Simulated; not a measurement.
Task: Spin polarisation of the 5d6 shell in Os. Start: [Xe] 4f14 5d(up 3, down 3) 6s2; electrons of 5d are moved from spin down to spin up, other shells keep equal spins. Method: scalar-relativistic Kohn-Sham, PBEsol, spin-polarised, spherical densities, finite nucleus; Fermi nuclear charge, rms radius of each element as measured or else 0.836 A^(1/3) + 0.57 fm; computed with a radial shooting solver on a logarithmic mesh with Libxc functionals. Estimate the energy gained and the exchange splitting at a moment of 4 Bohr magnetons.

Result: At moment 4 the spin-polarisation energy is -2.369 eV and the 5d exchange splitting 2.387 eV, that is 0.597 eV per Bohr magneton; E = -I m^2/4 would give I = 0.592 eV.

Timing: two timed runs behind this took 0.31 s of wall time each, on one thread (processor not recorded).
